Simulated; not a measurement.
Reactions of B$_{2}$F$_{2}$H$_{6}$Si$_{2}$ (`B[SiH2]B[SiH](F)F`).

Calculated with an electronic-structure code (gas phase, PBE0-D4/def2-TZVP geometries, no zero-point term in ΔE). CBS: MP2 limit from def2 TZ/QZ plus the TZ coupled-cluster correction, frozen cores. This one scheme is used for every species. Functionals use def2-TZVPP. For Br outer-core shells are correlated without core-valence functions, which leaves a few kJ/mol of doubt a bond. Scalar relativity is left out up to krypton. One conformer a species, not always the lowest.

| reaction | CCSD(T)/CBS(def2) (kJ/mol) |
| --- | --- |
| `B[SiH2]B[SiH](F)F` + HBr → `B[SiH2]Br` + `B[SiH](F)F` | ? |
| `B[SiH2]B[SiH](F)F` + H₂O → `B[SiH2]O` + `B[SiH](F)F` | -76 |
| `B[SiH2]B[SiH](F)F` + H₂ → `B[SiH2]B` + `F[SiH2]F` | ? |
| `B[SiH2]B[SiH](F)F` + `CCO` → `B[SiH2]OCC` + `B[SiH](F)F` | -83 |
| `B[SiH2]B[SiH](F)F` + `O[SiH2]F` → `B[SiH2]O[SiH2]F` + `B[SiH](F)F` | -99 |
| `B[SiH2]B[SiH](F)F` + `C[SiH3]` → `B[SiH2]B[SiH2]C` + `F[SiH2]F` | -8 |

(1) Fill in the missing values. (An estimate is asked.)

Largest T1 diagnostic: 0.015, for `B[SiH2]B`.

Results:

(1) Computed: `B[SiH2]B[SiH](F)F` + HBr → `B[SiH2]Br` + `B[SiH](F)F`: -92.7 kJ/mol; `B[SiH2]B[SiH](F)F` + H₂ → `B[SiH2]B` + `F[SiH2]F`: -35.2 kJ/mol.

Wall times of runs on species here (2 to 15 atoms): PBE0-D4/def2-TZVPP single point (15 runs), 0.05 to 3.7 s each; PBE0-D4/def2-TZVP vibrational analysis (13 runs), 0.15 s to 3.8 min each. They ran on 2 to 4 threads of various AMD EPYC, Arm Neoverse and Intel Xeon processors (where recorded). Some hosts were shared, and the program was a development build.
